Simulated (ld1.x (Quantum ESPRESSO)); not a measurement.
PBE ultrasoft dataset for rhenium (Re), fully relativistic all-electron reference.

```
Element                 : Re
Generator               : ld1.x (Quantum ESPRESSO) 7.5
Type                    : ultrasoft
Functional              : PBE
Relativity              : fully relativistic
Frozen core             : [Kr] 4d10 4f14
Valence charge          : 15
Reference configuration : 5s2 5p6 5d5 6s2 6p0
Partial waves           : 5s (bound): rcut 1.35, rcutus 1.50 bohr; 6s (bound): rcut 1.35, rcutus 1.50 bohr; 5p (bound): rcut 1.60, rcutus 1.75 bohr; 6p (bound, empty): rcut 1.60, rcutus 1.75 bohr; 5d (bound): rcut 1.25, rcutus 1.55 bohr; 5d channel at 0.2 Ry: rcut 1.25, rcutus 1.55 bohr; 5f channel at 0.05 Ry: rcut 1.55, rcutus 1.80 bohr
Local potential         : all-electron potential smoothed inside 1.15 bohr (lloc = -1)
Core correction         : none
Augmentation charge     : PSQ, inside the norm-conserving radii
```

Open shells are filled in proportion to 2j + 1 (rel_dist='average').

All-electron outer shells of the reference configuration (PBE, scalar-relativistic, ld1.x):

```
shell  level (eV)  outermost node (bohr)  outermost maximum (bohr)
   4d     -255.33                   0.21                      0.44
   5s      -85.25                   0.52                      0.93
   5p      -47.01                   0.56                      1.06
   4f      -42.31                      –                      0.41
   6s       -5.94                   1.24                      2.57
   5d       -5.37                   0.62                      1.41
   6p       -1.32                   1.48                      3.65
```

(1) Does this generation succeed?

Results:

(1) No. ld1.x (Quantum ESPRESSO) 7.5 stopped with "chargeps: negative rho": the spherical valence density built from the smooth waves and the augmentation charge turned negative at some radius.

Cost: the calculation behind this lasted 0.24 s of wall time on one thread (processor not recorded).
